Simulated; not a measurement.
Z-matrix (Å, degrees):
```
C
Ge 1 1.983
H 1 1.095 2 108.9
H 1 1.091 2 112.7 3 -121.5
H 1 1.095 2 109.1 3 116.7
O 2 1.799 1 94.6 3 -59.5
Si 6 1.639 2 134.2 1 179.9
H 7 1.486 6 109.5 2 119.6
H 7 1.486 6 109.5 2 -120.9
H 7 1.491 6 111.1 2 -0.7
```

Total charge 0; spin multiplicity 1.

(1) List the PBE0/def2-TZVPP orbital energies in eV. (Estimate.)

Answers

(1) Computed: Occupied: -10860.28, -1802.79, -1358.46, -1208.34, -1208.27, -1208.22, -522.56, -277.72, -171.17, -145.05, -121.12, -120.92, -120.76, -99.74, -99.69, -99.69, -33.97, -33.86, -33.73, -33.67, -33.56, -27.11, -19.46, -15.55, -13.35, -11.53, -11.40, -10.84, -10.72, -10.25, -8.94, -8.74, -6.55. Lowest empty: -2.13, 0.07, 1.15, 1.79, 1.89, 2.00, 2.24, 3.03.
